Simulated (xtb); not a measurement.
xtb input (GFN2-xTB):

```bash
xtb mol.xyz --gfn 2 --sp --chrg 0 --uhf 2
```
mol.xyz:
```
1

Cd     0.00000000     0.00000000     0.00000000
```

From its output:

```
[ERROR] Program stopped due to fatal error
-3- Single point calculation terminated
-2- xtb_calculator_singlepoint: Electronic structure method terminated
-1- scf: Self consistent charge iterator did not converge
########################################################################
```

Convergence was not reached.
